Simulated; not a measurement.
The numbers below are computed, except where a source is named.
Kinetic energies: the exact non-interacting value of the Kohn-Sham orbitals and orbital-free approximations, as 100 (|E| - |E exact|)/|E exact|, negative where the magnitude is too small. Species: P4+ [Ne] 3s1; Sg13+ [Rn] 5f7; Ga2+ [Ar] 3d10 4s1; Lr+ [Rn] 5f14 7s2. Code: a radial shooting solver on a logarithmic mesh with Libxc functionals. Model: non-relativistic Kohn-Sham, exchange-only PBE, spin-polarised, spherical densities, point nucleus. Every spin shell is full or empty, so the densities are truly spherical. Functionals are evaluated on that one density, not self-consistently.

functional           P4+    Sg13+     Ga2+      Lr+
exact (hartree)  336.600  35866.1  1922.20  33556.1
Thomas-Fermi       -7.41    -4.22    -6.27    -4.24
von Weizsacker    -37.10   -67.73   -51.16   -67.50
TF + vW           +55.49   +28.05   +42.57   +28.26
TF + vW/9          -0.42    -0.64    -0.84    -0.63
TF + vW/5          +5.17    +2.23    +3.50    +2.26
LC94               +0.24    +0.03    -0.08    +0.04
APBEK              +0.36    +0.05    +0.01    +0.06
Perdew 92          -0.40    -0.63    -0.83    -0.62
Thakkar            +0.06    -0.85    -0.54    -0.84
Pearson            -1.61    -0.76    -1.25    -0.76
PG1               +26.22   +11.16   +18.28   +11.26
DePristo-Kress     +0.17    -0.20    -0.17    -0.19
Ernzerhof          +0.33    -0.45    -0.46    -0.45

Run times: 4 timed runs behind this took 0.18 to 0.51 s of wall time each, on one thread (processor not recorded).
